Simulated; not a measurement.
Input file:

```yaml
crystal:
  periodic: [false, false, false]
  atoms:
    - { symbol: B, position_ang: [0.092967, -0.571146, -0.223585] }
    - { symbol: H, position_ang: [-0.196429, 0.42465, 1.940592] }
    - { symbol: F, position_ang: [1.216788, 0.141219, -0.348798] }
    - { symbol: F, position_ang: [-1.055312, -0.034567, -0.647975] }
    - { symbol: "N", position_ang: [0.119027, -1.919342, 0.358344] }
    - { symbol: H, position_ang: [-0.691902, -2.523277, 0.314953] }
    - { symbol: H, position_ang: [0.994406, -2.387918, 0.553672] }
    - { symbol: H, position_ang: [-0.163744, -0.293219, 1.920197] }
basis:
  gaussian: { orbitals: cc-pVDZ }
hamiltonian:
  xc: b3lyp
relax:
  f_tol: 0.03
  max_steps: 50
```

Run as:

```bash
$ dft run input.yaml --threads 2 --pin off --max-ram 3072MiB --backend cpu --events-out ev --progress --plain --runs-dir out
```

Hardware: 2 threads of Arm Neoverse V2, with other jobs on the host.

Problem. Roughly how long does this run take, and how much memory?

Solution. 25 s, with a peak of 0.13 GiB, for 22 ionic steps.
